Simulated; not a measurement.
Reaction (redistribution): `C[NH][GeH2][NH]C` + `[CH3][ZnH]` → `C[NH][GeH2][CH3]` + `C[NH][ZnH]`

Isolated molecules relaxed with PBE0-D4/def2-TZVP; ΔE leaves out vibrations. CCSD(T)/CBS adds triple-zeta CCSD(T) − MP2 to the extrapolated MP2 energy (def2 sets, frozen cores). Functionals use def2-TZVPP. B3LYP here is the variant with VWN-RPA as its local correlation; programs differ in this. For Ge outer-core shells are correlated without core-valence functions, which leaves a few kJ/mol of doubt a bond. Scalar relativity is left out up to krypton. One conformer a species, not always the lowest.

`C[NH][GeH2][NH]C`:

```xyz
15

C     1.343    1.668    0.253
N     0.534    0.805    1.089
Ge    0.421   -0.981    0.711
N    -0.427   -1.055   -0.908
C    -1.799   -0.606   -1.023
H     2.425    1.583    0.427
H     1.062    2.716    0.396
H     1.158    1.426   -0.796
H     0.615    1.020    2.071
H    -0.352   -1.592    1.904
H     1.769   -1.707    0.488
H    -0.240   -1.892   -1.439
H    -2.542   -1.313   -0.624
H    -1.915    0.335   -0.480
H    -2.053   -0.408   -2.069
```

`[CH3][ZnH]`:

```xyz
6

C    -0.641   -0.295   -0.063
Zn    1.116    0.513    0.110
H    -1.378    0.234    0.546
H    -0.984   -0.271   -1.101
H    -0.626   -1.339    0.261
H     2.514    1.156    0.247
```

`C[NH][GeH2][CH3]`:

```xyz
13

C    -0.253   -1.845    0.332
N    -1.100   -0.767   -0.137
Ge   -0.307    0.734   -0.851
C     0.958    1.609    0.361
H    -0.851   -2.737    0.540
H     0.458   -2.118   -0.454
H     0.331   -1.617    1.236
H    -1.839   -0.556    0.519
H    -1.454    1.694   -1.216
H     0.442    0.264   -2.114
H     1.750    0.915    0.651
H     0.449    1.953    1.262
H     1.418    2.470   -0.129
```

`C[NH][ZnH]`:

```xyz
8

C     0.709   -0.194    0.800
N     0.135   -0.212   -0.525
Zn   -1.421    0.522   -1.083
H     1.689    0.303    0.831
H     0.062    0.352    1.492
H     0.839   -1.200    1.221
H     0.716   -0.711   -1.180
H    -2.729    1.139   -1.556
```

```tsv
level	ΔE (kJ/mol)
PBE-D4	-2.3
PBE	-4.5
B3LYP	-4.5
HF/def2-TZVPP	-1.4
MP2/def2-TZVPP	-2.2
SCS-MP2/def2-TZVPP	-2.6
CCSD/def2-TZVPP	-2.6
HF/CBS(def2)	-2.9
```

What does CCSD(T)/CBS give? (An estimate is asked.)

Computed: -2.8 kJ/mol. The listed levels differ from it by 0.5, -1.7, -1.7, 1.4, 0.6, 0.2, 0.2, -0.1 kJ/mol.

Largest T1 diagnostic among the species: 0.015.

The D4 term adds +3.3 kJ/mol with B3LYP and +1.9 kJ/mol with PBE0; it sums over pairs of atoms, weighted by their polarisabilities, and B3LYP, whose exchange is more repulsive, gets the larger term.

CCSD(T)/CBS has its own doubt, a few kJ/mol and more with outer-core shells, so smaller differences from it don't rank the levels.

Wall-clock times of runs on species here (6 to 15 atoms): PBE-D4/def2-TZVPP single point (4 runs), 0.9 to 16 s each on 2 to 4 threads, plus one NVIDIA H100 GPU for one of the runs; PBE0-D4/def2-TZVPP single point (4 runs), 1 to 14 s each on 2 to 4 threads, plus one NVIDIA H100 GPU for one of the runs; PBE0-D4/def2-TZVP relaxation (4 runs), 3.7 to 35 s each on 2 to 4 threads, plus one NVIDIA H100 GPU for one of the runs; PBE0-D4/def2-TZVP vibrational analysis (3 runs), 20 s to 3.3 min each on 2 to 4 threads; CCSD(T)/def2-TZVPP single point (2 runs), 19 s to 4.8 min each on 2 to 4 threads, plus one NVIDIA H100 GPU for one of the runs. They ran on various AMD EPYC, Arm Neoverse and Intel Xeon processors. The hosts and some GPUs were shared, so the times are rough. The program was a development build.
